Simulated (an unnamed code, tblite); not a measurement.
Cost and result up the ladder for tetraphenylphosphonium pentafluorobenzenesulfonate, `O=S(=O)([O-])c1c(F)c(F)c(F)c(F)c1F.c1ccc([P+](c2ccccc2)(c2ccccc2)c2ccccc2)cc1` (60 atoms). The state is a singlet with charge 0. Geometry: PBE-D4/def2-SVP.

```xyz
60

O    -3.951    2.017   -0.995
S    -2.988    0.917   -0.774
O    -2.965   -0.175   -1.796
O    -1.595    1.383   -0.396
C    -3.573    0.112    0.784
C    -4.261   -1.110    0.800
F    -4.517   -1.803   -0.312
C    -4.656   -1.704    2.012
F    -5.243   -2.910    2.013
C    -4.414   -1.051    3.229
F    -4.781   -1.617    4.384
C    -3.752    0.187    3.230
F    -3.513    0.813    4.391
C    -3.361    0.764    2.011
F    -2.738    1.948    2.076
C     2.259    3.052    2.861
C     0.959    3.122    2.333
C     0.557    2.258    1.305
C     1.476    1.304    0.813
P     0.965    0.163   -0.514
C    -0.252   -1.025    0.110
C    -0.478   -1.093    1.500
C    -1.256   -2.132    2.024
C    -1.827   -3.087    1.169
C    -1.611   -3.008   -0.214
C    -0.813   -1.989   -0.749
C     2.422   -0.903   -0.870
C     2.702   -1.977    0.003
C     3.819   -2.792   -0.223
C     4.657   -2.551   -1.324
C     4.375   -1.492   -2.200
C     3.261   -0.668   -1.977
C     0.676    1.100   -2.041
C     1.554    2.178   -2.277
C     1.461    2.898   -3.477
C     0.495    2.547   -4.431
C    -0.388    1.484   -4.179
C    -0.307    0.755   -2.985
C     2.784    1.231    1.337
C     3.171    2.110    2.360
H     2.564    3.736    3.667
H     0.240    3.857    2.725
H    -0.460    2.299    0.881
H    -0.049   -0.334    2.169
H    -1.431   -2.183    3.109
H    -2.463   -3.886    1.581
H    -2.077   -3.739   -0.889
H    -0.630   -1.955   -1.831
H     2.038   -2.182    0.857
H     4.030   -3.628    0.461
H     5.530   -3.197   -1.503
H     5.022   -1.306   -3.070
H     3.040    0.153   -2.673
H     2.300    2.468   -1.521
H     2.138    3.747   -3.656
H     0.415    3.119   -5.368
H    -1.175    1.233   -4.905
H    -1.074   -0.002   -2.760
H     3.500    0.492    0.951
H     4.191    2.054    2.767
```

The unnamed code on 2 threads of AMD EPYC 7R13 on a shared host and a share (18 GiB) of an NVIDIA H100 80GB HBM3; xTB runs through tblite. Times are rough, summed over both states, and most runs start from the orbitals of an earlier one. PBE0-D4/def2-SVP serves as the yardstick here, not as an exact answer. The other state is a doublet.

The xTB rows come from tblite. Single mean-field runs in def2-SVP are fitted with def2-universal-jkfit. HOMO above LUMO, or a gap near zero within one spin, warns that the state may not be the lowest or that an electron is smeared out. In the singlet geometry the species has come apart into loosely held pieces. In the doublet geometry the species has come apart into loosely held pieces.

Raw xTB energies of ions are shifted by several eV.

```csv
level,functions,wall time,vertical IE (eV),difference from PBE0-D4/def2-SVP (eV),remarks
GFN2-xTB,190,–,12.77,4.75,–
GFN1-xTB,210,–,13.92,5.90,–
r2SCANh-D4/def2-SVP,668,55 s,7.84,-0.18,–
PBE-D4/def2-SVP (with forces),668,67 s,7.29,-0.73,gap within one spin near zero (+1 doublet)
PBE0-D4/def2-SVP,668,74 s,8.02,0.00,–
```
